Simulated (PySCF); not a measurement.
Order these species by their calculated properties.

All species are isolated and taken at one optimised geometry, non-relativistic unless stated. Electronic properties by PySCF.

The conformers computed, where there is a choice (atom-mapped SMILES and torsion angles):
- `[CH3:1][NH:2][Si@@H:3]1[C:4](=[O:5])[SiH2:6][C@@H:7]1[SiH3:8]`: C1–N2–Si3–C4 170°
- `[CH3:1][O:2][c:3]1[c:4]([F:5])[cH:6][s+:7][c:8]([F:9])[c:10]1[F:11]`: C1–O2–C3–C4 180°
- `[O:1]=[C:2]=[N:3][c:4]1[cH:5][cH:6][c:7]([F:8])[cH:9][cH:10]1`: C2–N3–C4–C5 179°
- `[OH:1][SiH2:2][c:3]1[cH:4][cH:5][cH:6][cH:7][cH:8]1`: O1–Si2–C3–C4 15°, H–O1–Si2–C3 55°
- `[CH3:1][CH2:2][c:3]1[cH:4][s+:5][cH:6][c:7]([C:8]#[N:9])[cH:10]1`: C1–C2–C3–C4 -90°
- `[CH2:1]=[CH:2][n:3]1[n:4][n:5][c:6]2[cH:7][cH:8][cH:9][c:10]([CH3:11])[c:12]12`: C1–C2–N3–N4 0°
- `[CH3:1][c:2]1[cH:3][cH:4][c:5](-[n:6]2[n:7][cH:8][cH:9][n:10]2)[cH:11][cH:12]1`: C4–C5–N6–N7 180°
- `[CH:1]#[C:2][c:3]1[cH:4][p:5][cH:6][n:7]1[CH:8]1[CH2:9][CH2:10][CH2:11]1`: C6–N7–C8–C9 129°
- `[NH2:1][C:2](=[O:3])[C@@H:4]1[SiH2:5][O:6][Si@@H:7]1[O:8][SiH3:9]`: N1–C2–C4–Si5 -143°, O6–Si7–O8–Si9 -56°, H–N1–C2–O3 178°, H–N1–C2–O3 2°
- `[CH3:1]/[CH:2]=[N:3]/[c:4]1[s:5][n:6][cH:7][c:8]1[NH2:9]`: C2–N3–C4–S5 4°, H–N9–C8–C7 167°, H–N9–C8–C7 29°
- `[CH3:1][CH2:2][n:3]1[c:4]([SiH3:5])[n:6][n:7][c:8]1[Cl:9]`: C1–C2–N3–C4 -91°
- `[CH:1]#[C:2][P-:3][C:4]([CH3:5])([CH3:6])[CH3:7]`: C2–P3–C4–C5 -61°

The conformers of `C=NCC1=CCS(=O)(=O)C1` and `NC[C@@H]1[SiH2][SiH2][SiH2]C1=O` aren't listed.

(1) Rank by HOMO energy, lowest first (PBE0/pcSseg-1 at GFN2-xTB geometries).
A. `O[SiH2]c1ccccc1`
B. `C(=C)n1nnc2c1c(C)ccc2`
C. `CN[Si@@H]1C(=O)[SiH2][C@@H]1[SiH3]`
D. `C=NCC1=CCS(=O)(=O)C1`
E. `C(C)c1cc(C#N)c[s+]c1`
F. `O(c1c(c[s+]c(F)c1F)F)C`
G. `O=C=Nc1ccc(F)cc1`
H. `NC[C@@H]1[SiH2][SiH2][SiH2]C1=O`

(2) Rank by HOMO–LUMO gap, lowest first (PBE0/pcSseg-1 at GFN2-xTB geometries).
A. `C=CN1N=NC2=CC=CC(C)=C21`
B. `C#Cc1cpcn1C1CCC1`
C. `O=C=Nc1ccc(F)cc1`
D. `CC1=CC=C(N2N=CC=N2)C=C1`

(3) Give the two extremes of that set in kcal/mol.

(4) Rank by dipole moment, highest first (PBE0/pcSseg-1 at GFN2-xTB geometries).
A. `CN[Si@@H]1C(=O)[SiH2][C@@H]1[SiH3]`
B. `NC(=O)[C@@H]1[SiH2]O[Si@@H]1O[SiH3]`
C. `C=Cn1nnc2cccc(C)c21`
D. `Cc1ccc(-n2nccn2)cc1`
E. `C#Cc1cpcn1C1CCC1`
F. `C/C=N/c1sncc1N`
G. `c1([SiH3])n(CC)c(nn1)Cl`

(5) Rank by smallest rotational constant, highest first (GFN2-xTB).
A. `C/C=N/C1=C(N)C=NS1`
B. `C#Cc1cpcn1C1CCC1`
C. `Cc1ccc(-n2nccn2)cc1`
D. `C(/F)(=C\F)[C]=C` [radical]
E. `c1cc(ccc1)[SiH2]O`
F. `C#C[P-]C(C)(C)C`

(6) By how much do the two ends of that ranking differ?

Answers

(1) E (-13.28 eV), F (-12.80 eV), D (-7.69 eV), A (-7.45 eV), G (-6.98 eV), B (-6.65 eV), H (-6.53 eV), C (-6.03 eV).

(2) A (5.14 eV), D (5.52 eV), B (5.63 eV), C (6.04 eV).

(3) `C=Cn1nnc2cccc(C)c21`: 119 kcal/mol; `O=C=Nc1ccc(F)cc1`: 139 kcal/mol.

(4) G (5.69 D), B (4.50 D), C (4.19 D), E (3.78 D), F (3.02 D), A (2.32 D), D (0.45 D).

(5) D (1.848 GHz), F (1.400 GHz), E (0.873 GHz), A (0.734 GHz), B (0.549 GHz), C (0.458 GHz).

(6) By 1.390 GHz, between `C=[C]/C(F)=C\F` [doublet state] and `Cc1ccc(-n2nccn2)cc1`.

Time and hardware: 15 timed runs behind this (inputs of 9 to 21 atoms) needed 25 s to 2.8 min of wall time each (median 54 s), on one thread of various AMD EPYC, Arm Neoverse and Intel Xeon processors (where recorded). Some hosts were shared with other jobs, which can slow a run.
